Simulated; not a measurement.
Input (CCSD(T)/STO-3G):

Input:
```yaml
crystal:
  periodic: [false, false, false]
  atoms:
    - {symbol: C, position_ang: [2.59631236, 0.62596370, -0.25360935]}
    - {symbol: C, position_ang: [1.31592218, -0.04889363, 0.23481991]}
    - {symbol: C, position_ang: [0.03883974, 0.55295131, -0.34619327]}
    - {symbol: C, position_ang: [-1.20696771, -0.28533131, 0.02168604]}
    - {symbol: O, position_ang: [-1.15577481, -1.50751758, -0.31884685]}
    - {symbol: C, position_ang: [-2.22641624, 0.37580949, 0.67528986]}
    - {symbol: H, position_ang: [2.60869363, 1.69073342, 0.00238013]}
    - {symbol: H, position_ang: [2.68265443, 0.55416888, -1.34244021]}
    - {symbol: H, position_ang: [3.49294779, 0.17067522, 0.18131672]}
    - {symbol: H, position_ang: [1.31941784, -1.11028341, -0.02393423]}
    - {symbol: H, position_ang: [1.26565152, 0.00573415, 1.32848146]}
    - {symbol: H, position_ang: [0.12396770, 0.55548372, -1.44166776]}
    - {symbol: H, position_ang: [-0.07067303, 1.59374512, -0.02062665]}
    - {symbol: H, position_ang: [-2.15324412, 1.43019421, 0.91384166]}
    - {symbol: H, position_ang: [-3.12935932, -0.15330794, 0.96146451]}
basis:
  gaussian:
    orbitals: STO-3G
total_charge: -1
magnetization: {spin_polarized: false}
correlation: {method: ccsd_t, electrons: outside_noble_gas}
```

End of the output:

```
reference -7235.26215749 eV, -265.8909800507 hartree; 18, 18 occupied and 15, 15 virtual orbitals, 553 factors
second order -8.43798249 eV of doubles, -0.00000000 eV of singles
coupled cluster: 0.11 GiB planned
cycle   1  -9.66973374 eV  change    -1.2e0 eV  update   1.2e-1
cycle   2  -10.26284933 eV  change   -5.9e-1 eV  update   4.0e-2
cycle   3  -10.47087509 eV  change   -2.1e-1 eV  update   2.0e-2
cycle   4  -10.48743175 eV  change   -1.7e-2 eV  update   4.6e-3
cycle   5  -10.48515113 eV  change    2.3e-3 eV  update   1.5e-3
cycle   6  -10.48380902 eV  change    1.3e-3 eV  update   4.6e-4
cycle   7  -10.48350741 eV  change    3.0e-4 eV  update   1.9e-4
cycle   8  -10.48346894 eV  change    3.8e-5 eV  update   7.5e-5
cycle   9  -10.48347224 eV  change   -3.3e-6 eV  update   2.6e-5
coupled cluster: 0.11 GiB planned
perturbative correction -0.27550919 eV, -0.0101247761 hartree
Total energy: -7246.02113892 eV, -266.2863653258 hartree
```

It need not be the lowest isomer of its formula. Whether it binds its extra electron was not tested at this geometry.
